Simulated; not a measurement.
Species: Bk I. Configuration: [Rn] 5f9.5 7s1.5 (fractional occupations, a model configuration). Method: scalar-relativistic Kohn-Sham, r2SCAN, spin-unpolarised, spherical densities, finite nucleus; meta-GGA in the generalised Kohn-Sham scheme; Fermi nuclear charge, rms radius 5.82 fm (estimated from 0.836 A^(1/3) + 0.57 fm); computed with a radial shooting solver on a logarithmic mesh with Libxc functionals.

Radial electron density D(r) = 4 pi r^2 rho(r):

```
   r/bohr * D(r) (the largest magnitude, 190, reaches the edge; | marks zero)
0.0009876 |       *
 0.001371 |           *
 0.001888 |                *
 0.002621 |                       *
 0.003609 |                              *
 0.005011 |                                    *
   0.0069 |                                        *
 0.009579 |                                       *
  0.01319 |                                    *
  0.01831 |                                    *
  0.02522 |                                            *
  0.03501 |                                                      *
  0.04821 |                                                    *
  0.06692 |                                           *
  0.09216 |                                                  *
   0.1279 |                                                  *
   0.1762 |                                  *
   0.2446 |                                      *
   0.3368 |                                *
   0.4676 |              *
   0.6439 |            *
   0.8939 |        *
    1.231 |    *
    1.709 |  *
    2.353 |*
    3.267 *
    4.499 *
    6.245 *
      8.6 *
    11.94 *
```

D(r) has 4 maxima, at r = 0.00766, 0.0392, 0.111, 0.269 bohr, and minima at 0.0159, 0.0691, 0.192 bohr, inside which lie 1.82, 10.76, 30.15 electrons.

The calculation behind this needed 0.62 s on one thread (processor not recorded).
